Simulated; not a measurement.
Consider the ligand exchange at the Si–O bond: `CO[SiH]1OC1=N` + NH₃ → `N=C1O[SiH]1N` + CH₃OH.

Computed with an electronic-structure code on PBE0-D4/def2-TZVP structures; ΔE is electronic, products minus reactants. CBS: MP2 limit from def2 TZ/QZ plus the TZ coupled-cluster correction, frozen cores. This one scheme is used for every species. DFT in def2-TZVPP. One conformer a species, not always the lowest.

`CO[SiH]1OC1=N`:

Z-matrix (Å, degrees):
```
C
O 1 1.420
H 1 1.092 2 109.9
H 1 1.094 2 111.5 3 -121.1
H 1 1.090 2 107.9 3 119.1
Si 2 1.610 1 125.5 3 89.5
C 6 1.788 2 124.7 1 12.8
O 6 1.682 2 120.0 1 -44.7
H 6 1.469 2 107.0 1 177.4
N 7 1.244 6 166.9 2 74.1
H 10 1.023 7 111.6 6 -175.3
```

NH₃:

```xyz
4

N     0.008   -0.215    0.182
H    -0.926   -0.060   -0.177
H     0.309    0.651    0.611
H     0.610   -0.376   -0.616
```

`N=C1O[SiH]1N`:

Z-matrix (Å, degrees):
```
Si
N 1 1.679
C 1 1.788 2 125.2
O 1 1.688 2 120.7 3 57.7
H 1 1.474 2 108.3 3 -164.0
H 2 1.005 1 122.5 3 170.6
H 2 1.006 1 124.1 3 -11.4
N 3 1.245 1 166.5 2 -73.2
H 8 1.023 3 111.3 1 174.8
```

CH₃OH:

```xyz
6

C    -0.347    0.077    0.023
O     0.867   -0.550    0.365
H    -1.106   -0.299    0.710
H    -0.667   -0.160   -1.000
H    -0.299    1.168    0.131
H     1.551   -0.236   -0.229
```

| level | ΔE (kJ/mol) |
| --- | --- |
| B2PLYP | 40.3 |
| CCSD/CBS(def2) | 39.6 |

(1) What does CCSD(T)/CBS give? (An estimate is asked.)

Largest T1 diagnostic among the species: 0.015.

Results:

(1) The calculation gave: +40.6 kJ/mol. The listed levels differ from it by -0.3, -1.0 kJ/mol.

The D4 term adds +3.5 kJ/mol with B3LYP and +2.2 kJ/mol with PBE0; it sums over pairs of atoms, weighted by their polarisabilities, and B3LYP, whose exchange is more repulsive, gets the larger term.

B3LYP here is the variant with VWN-RPA as its local correlation; programs differ in this.

CCSD(T)/CBS has its own doubt, a few kJ/mol and more with outer-core shells, so smaller differences from it don't rank the levels.

Wall times of runs on species here (4 to 11 atoms): PBE0-D4/def2-TZVPP single point (4 runs), 0.46 to 3.6 s each on 2 to 4 threads; PBE0-D4/def2-TZVP vibrational analysis (3 runs), 7.5 s to 2.9 min each on 2 threads; PBE0-D4/def2-TZVP relaxation (4 runs), 2.4 to 72 s each on 2 to 4 threads; CCSD(T)/def2-TZVPP single point (4 runs), 1.6 s to 3.8 min each on 2 to 4 threads. They ran on various AMD EPYC and Arm Neoverse processors (where recorded). Some hosts were shared, and the program was a development build.
